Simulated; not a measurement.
Starting geometry of a relaxation: [NbOF4]−, start shape: pentagonal planar.

```xyz
6

Nb     0.0234     0.0000     0.0000
O      2.1026     0.0000     0.0000
F      0.7094     2.1111     0.0000
F     -1.7724     1.3048     0.0000
F     -1.7724    -1.3048     0.0000
F      0.7094    -2.1111     0.0000
```
Charge -1, spin multiplicity 1.

Problem. Does this structure survive relaxation with PBE0-D3(BJ)/def2-TZVPD with def2 ECPs, restricted as run, and what comes out?

Solution. After 7 energy evaluations the energy has fallen by 341.1 kJ/mol and the intended bonds are there, in a shape that is distorted pentagonal planar. The end point (C2v): saddle of order 2, 296i, 234i cm⁻¹. The lowest imaginary mode moves mainly O2, F3, F6. The symmetry of the start probably held the run here.
Pushed off the saddle, the structure relaxes by a further 548.5 kJ/mol and now the bonds are those of the previous point, in a shape that is square pyramidal, O at the apex (now against before: F–Nb 1.93 against 1.99/2.02 Å; sorted bond angles differing by up to 52°). The end point (C4v): minimum.

Final distances Nb1–O2 1.708 Å, Nb1–F3 1.928 Å, Nb1–F4 1.928 Å, Nb1–F5 1.928 Å, Nb1–F6 1.928 Å; angles at Nb1 86, 86, 86, 86, 106, 106, 106, 106, 148, 148°.

Bonds are judged by distance (1.2 times the sum of covalent radii, 1.32 for bridging hydrogen, 1.5 where pieces are held stiffly; atoms across a flat four-ring of two O, N, S or halogen bridges, and doubly bridged s-block atoms, are not joined).
